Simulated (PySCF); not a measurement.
Ionising At2

RHF; basis At cc-pVDZ-PP with ECP60; scalar-relativistic core potentials; PySCF 2.14. Neutral (RHF): singlet (closed shell), Re = 2.880 Å, ωe = 163 cm⁻¹, De = 0.34 eV, HOMO -9.29 eV, LUMO -0.93 eV.

At₂⁺ (UHF): doublet (π ↑), Re = 2.768 Å, ωe = 191 cm⁻¹, De = 0.61 eV to At⁺ + At. The energies at the minima are -522.71968 hartree for At2 and -522.39772 for At₂⁺.

Task: Work out the adiabatic ionisation energy, without and with harmonic zero-point energies (1 hartree = 27.2114 eV, 1 eV = 8065.5 cm⁻¹), and the change of the bond length.

Result: At HF: 0.32196 hartree = 8.761 eV between the minima; the zero-point term (191.0 − 163.0)/2 cm⁻¹ = +0.002 eV makes it 8.763 eV. Re changes by -11.2 pm against the neutral. Minus the HOMO energy is 9.29 eV, +0.53 eV from the value between the minima; Hartree–Fock orbital energies leave out relaxation and correlation. The electron leaves a π orbital, and the shorter bond of the ion fits an antibonding orbital, or a change in how ionic the bond is.

Spin–orbit coupling is left out, which matters for elements this heavy, above all for dissociation energies. Where the molecule has an RHF reference, its open-shell atoms are computed with UHF. Hartree–Fock leaves out correlation, which carries a large part of most bond energies and some tenths to 1 eV of ionisation energies. States were picked by a PBE0 search and need not be the measured ground states.

Neutral and ion stand on different kinds of reference determinant, which adds to the error of the difference.
